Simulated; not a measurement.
An input meant for VOF3 (charge 0, singlet).

```yaml
crystal:
  periodic: [false, false, false]
  atoms:
    - {symbol: V, position_ang: [0.000088, -0.000138, 0.014015]}
    - {symbol: O, position_ang: [0.008494, -0.015165, 1.545875]}
    - {symbol: F, position_ang: [1.609684, 0.009104, -0.528778]}
    - {symbol: F, position_ang: [-0.812523, 1.399529, -0.501840]}
    - {symbol: F, position_ang: [-0.805743, -1.393331, -0.529273]}
basis:
  gaussian: {orbitals: def2-TZVP}
total_charge: -2
hamiltonian: {xc: {name: PBEsol}}
scf: {lower_state_search: off}
output: {forces: true}
```

```sh
$ dft run in.yaml --threads 4 --pin off --events-out ev --progress --plain --max-ram 3916MiB
```

It prints (some lines left out):

```
Functional definition: PBEsol
  name "PBEsol"
  cite "Perdew et al., Phys. Rev. Lett. 100, 136406 (2008) doi:10.1103/PhysRevLett.100.136406"
  cite "Perdew, Burke & Ernzerhof, Phys. Rev. Lett. 77, 3865 (1996) doi:10.1103/PhysRevLett.77.3865"
  parent pbesol
  exchange = pbesol_x
  correlation = pbesol_c
these checks for a lower state are left out or cut short: stability, starts, cluster_reference, orbital_swaps, neighbouring_geometries, increment
1053 factors; their error is unknown
mean field evaluation 1: about -35802.9683 eV, gradient 9.1e1 eV
mean field evaluation 2: about -35291.6207 eV, gradient 5.5e2 eV
mean field evaluation 4: about -35804.3230 eV, gradient 8.8e1 eV
mean field evaluation 8: about -35812.1171 eV, gradient 5.6e1 eV
mean field evaluation 16: about -35818.2892 eV, gradient 1.4e-6 eV
mean field -35818.28921745 eV, -1316.2978502329 hartree, gradient 1.3e-6 eV, S^2 0.000000; 0 other end points of the search recorded, 0 dependent functions left out
the calculation of the forces begins
reference -35818.28924964 eV, -1316.2978514159 hartree; 30, 30 occupied and 139, 139 virtual orbitals, 1053 factors
Total energy: -35818.28924964 eV, -1316.2978514159 hartree
Atom 0 at     0.000088    -0.000138     0.014015 Å, force     2.205782     0.015049    -0.986737 eV/Å
Atom 1 at     0.008494    -0.015165     1.545875 Å, force    -0.071764    -0.043267     4.387008 eV/Å
Atom 2 at     1.609684     0.009104    -0.528778 Å, force     2.417465     0.013181    -0.744260 eV/Å
Atom 3 at    -0.812523     1.399529    -0.501840 Å, force    -2.280744     2.067765    -1.307768 eV/Å
Atom 4 at    -0.805743    -1.393331    -0.529273 Å, force    -2.270738    -2.052728    -1.348243 eV/Å
Dipole moment:    -0.062352     0.000292    -0.045148 e Å
Checks for a lower state left out: stability, starts, cluster_reference, orbital_swaps, neighbouring_geometries, increment
```

In this input the charge is far from what the species holds (-2 typed, 0 meant). Self-consistency was reached. The result belongs to that input, not to the species as meant.

A multiply charged anion in the gas phase is held together partly by the finite basis. The highest occupied level of an anion often lies above zero with these methods, and sets without diffuse functions describe the outer electron poorly. This restricted singlet of an open-shell metal wasn't tested against broken symmetry.

Time and hardware: the run behind this (5 atoms in its input) took 1.6 s on 4 threads of Arm Neoverse V1. The host was shared, and the program was a development build.
